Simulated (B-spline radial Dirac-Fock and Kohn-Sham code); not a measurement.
## Electron momentum distribution of Cm⁹¹⁺: Compton profiles

System: the Cm⁹¹⁺ ion in the configuration [He] 2s2 2p1.

Model: the impulse approximation on configuration-average Dirac-Fock orbitals. Program: a radial B-spline solver. pz is in atomic units of momentum; subshell profiles are per electron, for a selection of subshells; open shells are spread over both j values by their weights.

```tsv
pz	J total	J 1s1/2	J 2s1/2	J 2p1/2	J 2p3/2
0	0.07472	0.00690	0.0240	0.0114	0.0138
1.4	0.07448	0.00690	0.0239	0.0114	0.0138
2	0.07424	0.00689	0.0237	0.0114	0.0138
2.9	0.07372	0.00689	0.0235	0.0114	0.0138
4.2	0.07265	0.00687	0.0230	0.0114	0.0138
6.1	0.07045	0.00684	0.0219	0.0114	0.0137
8.9	0.06604	0.00677	0.0198	0.0114	0.0136
13	0.05787	0.00663	0.0160	0.0112	0.0132
19	0.04482	0.00634	0.0104	0.0105	0.0119
27	0.03017	0.00584	0.00474	0.00876	0.00914
39	0.01757	0.00494	0.00125	0.00567	0.00495
57	0.01024	0.00358	0.000611	0.00242	0.00157
83	0.005628	0.00208	0.000521	0.000684	0.000297
120	0.002473	0.000943	0.000255	0.000150	3.98e-05
```

J(0) = 0.07472. The 2s1/2 subshell gives the largest part, 64 %.

Mean momentum ⟨p⟩ by subshell (a.u.): 1s1/2 122, 2s1/2 44.8, 2p1/2 57.5, 2p3/2 45.4.

Values without a named source are computed, but for edge energies of neutral atoms, which are taken from tables.
